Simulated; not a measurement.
All-electron atom: Am93+ in [He].

Calculated with a radial shooting solver on a logarithmic mesh with Libxc functionals: Dirac Kohn-Sham, BLYP, spin-unpolarised, spherical densities, finite nucleus; Fermi nuclear charge, rms radius 5.9048 fm.

Energy parts (hartree):
| part | energy |
|---|---|
| total | -10396.9105 |
| kinetic | 14272.9307 |
| electron-nucleus | -24742.6893 |
| Hartree | 148.6677 |
| exchange-correlation | -75.8197 |

Orbitals (lengths in bohr, moments of r in powers of bohr; <r^-3> diverges for s and p1/2; r(max) is where P^2 peaks):
1s1/2: occ. 2; eigenvalue (hartree) -5134.050; r(max) 0.007642

The highest occupied level is 1s1/2 at -139705 eV. Summed over all electrons, <r^2> = 0.0004728 bohr^2, which gives a Langevin (diamagnetic) susceptibility term of -0.000374 x 10^-6 cm^3/mol.

The calculation behind this needed 0.02 s of wall time on one thread (processor not recorded).
